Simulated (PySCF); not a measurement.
# Which determinant of AtC⁺ lies lowest?

Unrestricted PBE0; basis At def2-SVPD with ECP60, C def2-SVPD; scalar-relativistic core potentials; PySCF 2.14. Outer shells of the fragments: At+ 5d10 6s2 6p4; C 2s2 2p2.

Followed along the bond (rough minima from three points):

```json
{"2Ms+1": "1", "unpaired": "none", "⟨S²⟩ at the start": "0.00", "R at minimum (Å)": "2.01", "Te (eV)": "0.00"}
{"2Ms+1": "3", "unpaired": "σ ↑, π ↑", "⟨S²⟩ at the start": "2.16", "R at minimum (Å)": "2.04", "Te (eV)": "1.78"}
{"2Ms+1": "3", "unpaired": "π ↑↑", "⟨S²⟩ at the start": "2.01", "R at minimum (Å)": "2.31", "Te (eV)": "1.89"}
{"2Ms+1": "5", "unpaired": "σ ↑, π ↑↑↑", "⟨S²⟩ at the start": "6.01", "R at minimum (Å)": "2.23", "Te (eV)": "3.29"}
```

Solutions found at the starting distance of 2.235 Å, counted from the lowest of them; the search is not exhaustive and high or unbound solutions are not listed, so other states can lie among these:

| 2Ms+1 | unpaired | term | E (eV) | ⟨S²⟩ | ⟨Lz²⟩ | μ (D) |
| --- | --- | --- | --- | --- | --- | --- |
| 1 | none | ¹Σ⁺ | 0.00 | 0.00 | 0.00 | 1.17 |
| 3 | π ↑↑ | mixed | 1.45 | 2.01 | 2.01 | 0.40 |
| 3 | σ ↑, π ↑ | ³Π | 1.58 | 2.16 | 1.01 | 1.65 |
| 3 | π ↑↑ | mixed | 1.75 | 2.01 | 2.01 | 0.68 |
| 1 | π ↑↓ | mixed | 1.79 | 1.01 | 2.01 | 0.76 |
| 1 | σ ↓, π ↑ | mixed | 2.15 | 1.03 | 1.03 | 1.61 |

A term symbol is given only where ⟨S²⟩ and ⟨Lz²⟩ are close to those of a pure state; real π, δ and φ orbitals otherwise mix terms. A positive dipole points towards C; it is taken about the centre of mass and depends on that origin.

Task: Compare the gap between the two lowest followed solutions at the starting distance with the gap between their minima.

Result: At PBE0 the second solution (triplet, unpaired electrons σ ↑, π ↑) lies +1.58 eV from the first (singlet, closed shell) at 2.235 Å and +1.78 eV at the minima; the two curves relax by different amounts, since their minima lie near 2.04 and 2.01 Å.

Spin–orbit coupling is left out, which matters for elements this heavy, above all for dissociation energies.

Timing: the PySCF run behind this (2 atoms in its input) took 18 s (wall time) on one thread of Arm Neoverse V1. The host was shared with other jobs, which can slow a run.
